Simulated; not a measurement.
Species: Tm V. Configuration: [Xe] 4f11.

All-electron calculation, non-relativistic Kohn-Sham, PBE, spin-polarised, spherical densities, point nucleus; open shells are filled with parallel spins first (spin-orbit coupling, left out, can overturn this in heavy ions); relativity is left out, which matters for an element this heavy. Program: a radial shooting solver on a logarithmic mesh with Libxc functionals.

Energy parts (eV):
part                      energy
total                 -352124.49
kinetic                352028.60
electron-nucleus      -834472.12
Hartree                137685.92
exchange-correlation    -7366.89

Orbitals (lengths in bohr, moments of r in powers of bohr; r(max) is where P^2 peaks; r(90%) holds 90 % of the orbital's charge):
orbital  occ.  eigenvalue (eV)   <1/r>  r(90%)   r(max)
1s down     1        -55135.00   68.46  0.0390  0.01457
1s up       1        -55135.00   68.46  0.0390  0.01457
2s up       1        -8963.025   15.99   0.143  0.07959
2s down     1        -8962.960   15.99   0.143  0.07959
2p up       3        -8563.631   16.02   0.127  0.06187
2p down     3        -8563.594   16.02   0.127  0.06187
3s up       1        -2044.541   6.092   0.348   0.2201
3s down     1        -2042.709   6.096   0.348   0.2200
3p up       3        -1862.937   6.038   0.340   0.2078
3p down     3        -1861.277   6.041   0.340   0.2078
3d up       5        -1524.470   5.949   0.312   0.1649
3d down     5        -1523.287   5.952   0.312   0.1648
4s up       1        -437.2707   2.615   0.766   0.4982
4s down     1        -434.3323   2.613   0.767   0.4983
4p up       3        -363.7822   2.521   0.790   0.5010
4p down     3        -360.8601   2.519   0.791   0.5010
4d up       5        -231.2760   2.319   0.852   0.5018
4d down     5        -228.3827   2.316   0.854   0.5019
5s up       1         -92.0077   1.034    1.81    1.151
5s down     1         -90.9825   1.026    1.83    1.156
5p up       3         -71.0019  0.9313    2.02    1.242
5p down     3         -70.1904  0.9231    2.03    1.249
4f up       7         -63.7561   1.857    1.14   0.4795
4f down     4         -61.0536   1.843    1.16   0.4808
5d up       0         -39.4613  0.6993    2.71    1.548
5d down     0         -39.0620  0.6916    2.74    1.561
6s up       0         -32.0590  0.4548    3.96    2.661
6s down     0         -31.8945  0.4527    3.97    2.676

The highest occupied level is 4f down at -61.054 eV. The density falls to 0.001 e/bohr^3 at r = 3.00 bohr. Summed over all electrons, <r^2> = 30.84 bohr^2, which gives a Langevin (diamagnetic) susceptibility term of -24.4 x 10^-6 cm^3/mol.

Time and hardware: the calculation behind this took 0.22 s (wall time) on one thread of Arm Neoverse V2. The host was shared, so the time is rough.
